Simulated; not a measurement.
Reaction (formal exchange of groups at a C–B bond): `CBOCC` + `C1C[C@@H]2C[C@@H]2C1` → `C[C@@]12CCC[C@@H]1C2` + `BOCC`

Calculated with an electronic-structure code (gas phase, PBE0-D4/def2-TZVP geometries, no zero-point term in ΔE). CCSD(T)/CBS adds triple-zeta CCSD(T) − MP2 to the extrapolated MP2 energy (def2 sets, frozen cores). Functionals use def2-TZVPP. B3LYP here is the variant with VWN-RPA as its local correlation; programs differ in this. HSE06 is defined as in plane-wave codes. Each species was taken in one conformer, which may not be the lowest.

`CBOCC`:

```xyz
14

C    -1.836   -1.248    1.235
B    -1.135   -0.147    0.378
O     0.188    0.065    0.516
C     0.883    1.038   -0.246
C     1.860    0.372   -1.183
H    -2.328   -1.978    0.583
H    -2.639   -0.806    1.834
H    -1.153   -1.778    1.901
H    -1.746    0.532   -0.413
H     0.166    1.654   -0.800
H     1.411    1.685    0.461
H     2.436    1.124   -1.727
H     2.556   -0.260   -0.628
H     1.336   -0.252   -1.911
```

`C1C[C@@H]2C[C@@H]2C1`:

Z-matrix (Å, degrees):
```
C
C 1 1.534
C 1 1.534 2 105.1
H 1 1.093 2 110.1 3 -118.5
H 1 1.091 2 112.6 3 122.8
C 2 1.512 1 104.7 3 30.1
H 2 1.094 1 112.3 3 153.5
H 2 1.095 1 110.3 3 -87.0
C 3 1.512 1 104.7 2 -30.1
H 3 1.094 1 112.3 2 -153.5
H 3 1.095 1 110.3 2 87.0
C 6 1.499 2 117.4 1 46.0
H 6 1.084 2 118.8 1 -161.1
H 9 1.084 3 118.8 1 161.1
H 12 1.084 6 119.2 2 13.1
H 12 1.083 6 117.0 2 157.1
```

`C[C@@]12CCC[C@@H]1C2`:

Z-matrix (Å, degrees):
```
C
C 1 1.499
H 1 1.093 2 111.3
H 1 1.095 2 111.3 3 -119.9
H 1 1.095 2 111.0 3 120.2
C 2 1.505 1 122.7 3 -37.7
C 2 1.515 1 118.2 3 -175.2
C 2 1.501 1 119.7 3 33.8
C 6 1.510 2 108.7 1 -140.7
H 6 1.084 2 120.3 1 1.3
C 7 1.531 2 105.4 1 161.6
H 7 1.096 2 108.4 1 43.4
H 7 1.095 2 113.0 1 -75.1
H 8 1.085 2 119.8 1 138.5
H 8 1.084 2 116.5 1 -5.7
H 9 1.094 6 113.5 2 -141.9
H 9 1.095 6 109.1 2 98.7
H 11 1.093 7 110.1 2 88.5
H 11 1.092 7 112.6 2 -152.7
```

`BOCC`:

```xyz
11

B     1.272    1.484   -0.236
O     0.801    0.477    0.510
C     0.175   -0.664   -0.063
C    -1.273   -0.729    0.355
H     1.771    2.404    0.345
H     1.185    1.441   -1.436
H     0.271   -0.625   -1.153
H     0.720   -1.541    0.298
H    -1.359   -0.739    1.443
H    -1.827    0.131   -0.027
H    -1.736   -1.638   -0.037
```

```tsv
level	ΔE (eV)
r2SCAN-D4	0.46
B3LYP-D4	0.42
HSE06-D4	0.44
CAM-B3LYP-D4	0.42
r2SCANh	0.47
HSE06	0.48
CCSD(T)/def2-SVP	0.31
CCSD(T)/def2-TZVPP	0.39
```

Task: What does CCSD(T)/CBS give? (An estimate is asked.)

Result: Computed: +0.40 eV. The listed levels differ from it by 0.06, 0.02, 0.04, 0.02, 0.07, 0.08, -0.09, -0.01 eV.

Largest T1 diagnostic among the species: 0.013.

In def2-TZVPP, CCSD(T) changes the Hartree–Fock value by −0.05 eV (the triples alone add −0.01 eV) and MP2 changes it by −0.07 eV. At CCSD(T), def2-SVP lies −0.09 eV from the extrapolated value and def2-TZVPP −0.01 eV.

CCSD(T)/CBS has its own doubt, a few kJ/mol and more with outer-core shells, so smaller differences from it don't rank the levels.

Wall-clock times of runs on species here (11 to 19 atoms): PBE0-D4/def2-TZVPP single point (4 runs), 1.7 to 13 s each on 2 to 4 threads, plus one NVIDIA H100 GPU for 2 of the runs; r2SCAN-D4/def2-TZVPP single point (4 runs), 3.2 to 8 s each on 2 to 4 threads, plus one NVIDIA H100 GPU for 2 of the runs; CAM-B3LYP-D4/def2-TZVPP single point (4 runs), 1.9 to 10 s each on 2 to 4 threads, plus one NVIDIA H100 GPU for 2 of the runs; CCSD(T)/def2-SVP single point (4 runs), 2.3 to 13 s each on 2 to 4 threads, plus one NVIDIA H100 GPU for 2 of the runs; PBE0-D4/def2-TZVP relaxation (4 runs), 14 to 38 s each on 2 to 4 threads, plus one NVIDIA H100 GPU for 2 of the runs; PBE0-D4/def2-TZVP vibrational analysis (3 runs), 76 s to 5 min each on 2 to 4 threads, plus one NVIDIA H100 GPU for one of the runs. They ran on AMD EPYC 7R13 or Arm Neoverse V1 (where recorded). Some hosts and some GPUs were shared with other jobs. The program was a development build.
